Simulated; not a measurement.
Reactions of CH6O2SSi (`CO[SiH](O)S`).

Gas-phase electronic energies from the program, PBE0-D4/def2-TZVP geometries. CCSD(T)/CBS is the MP2 limit (def2-TZVPP, def2-QZVPP) plus CCSD(T) − MP2 in def2-TZVPP, frozen cores. This one scheme is used for every species. DFT in def2-TZVPP. def2 core potentials past Kr. For Ga, Sn outer-core shells are correlated without core-valence functions, which leaves a few kJ/mol of doubt a bond. Scalar relativity is left out up to krypton. One conformer a species, not always the lowest. Close contacts that the SMILES don't draw, and that count in the energies: S···Al 2.49 Å in `O[SiH]([AlH2])S`.

| reaction | r2SCAN-D4 (kJ/mol) | CCSD/CBS(def2) (kJ/mol) | CCSD(T)/CBS(def2) (kJ/mol) |
| --- | --- | --- | --- |
| `CO[SiH](O)S` + CH₄ → `CO[SiH](C)O` + H₂S | 69 | 64 | 66 |
| `CO[SiH](O)S` + `C=NC(=N)F` → `O[SiH](F)S` + `C=NC(=N)OC` | -82 | -86 | -87 |
| `CO[SiH](O)S` + `[AlH3]` → `O[SiH]([AlH2])S` + CH₃OH | 95 | 114 | 107 |
| `CO[SiH](O)S` + `[OH][SnH]([OH])[Cl]` → `C[O][SnH]([OH])[Cl]` + `O[SiH](O)S` | 5 | 5 | 4 |
| `CO[SiH](O)S` + `OCO[SiH2]O` → `CO[SiH](O)O[SiH2]O` + `OCS` | -66 | -76 | -74 |
| `CO[SiH](O)S` + `[CH3][GaH][SiH3]` → `CO[SiH](O)[SiH3]` + `[CH3][GaH][SH]` | -16 | -15 | -16 |
| `CO[SiH](O)S` + `CNC=O` → `CN(C)C=O` + `O[SiH](O)S` | -37 | -35 | -37 |

Largest T1 diagnostic: 0.015, for `CNC=O`.

Wall times of runs on species here (3 to 15 atoms): PBE0-D4/def2-TZVPP single point (21 runs), 0.25 to 13 s each on 2 to 4 threads, plus one NVIDIA H100 GPU for 2 of the runs; PBE0-D4/def2-TZVP vibrational analysis (16 runs), 1.7 s to 4.1 min each on 2 to 4 threads. They ran on various AMD EPYC, Arm Neoverse and Intel Xeon processors (where recorded). Some hosts and some GPUs were shared with other jobs. The program was a development build.
